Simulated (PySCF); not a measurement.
Gas-phase reaction: C2HF5 + C4H6 (butadiene) → 2 CH2CHF + C2HF3

Method: PySCF energies (xtb for GFN2) plus ideal-gas RRHO corrections (1 bar). † marks an energy on the PBE0/def2-TZVP geometry and frequencies; other levels use their own. 6-31G* has spherical d functions here. All species are closed-shell singlets. B3LYP is the form with VWN-RPA correlation. The harmonic model lacks anharmonicity and excited electronic states, which grow with temperature; levels with a mode under 35 cm⁻¹ are left out. Internal rotation in C2HF5, C4H6 (butadiene) is treated as a harmonic vibration of one conformer, which makes the entropy rough.

ΔH° and ΔS° at 298 K: B3LYP/6-31G* 220 kJ, 185 J/K; B3LYP/def2-TZVP† 186 kJ, 186 J/K; BLYP/def2-TZVP† 160 kJ, 186 J/K; GFN2-xTB 120 kJ, 179 J/K.

Task: With the heat capacities included, give log10 K (1 bar) at 500, 600, 800, 1200, 1800 K from B3LYP/6-31G*, B3LYP/def2-TZVP†, BLYP/def2-TZVP†, GFN2-xTB.

Result: 
```csv
T (K),B3LYP/6-31G*,B3LYP/def2-TZVP†,BLYP/def2-TZVP†,GFN2-xTB
500,-13.4,-9.7,-7.0,-3.2
600,-9.5,-6.5,-4.2,-1.2
800,-4.8,-2.5,-0.8,1.4
1200,-0.1,1.4,2.5,3.8
1800,2.9,3.9,4.6,5.4
```
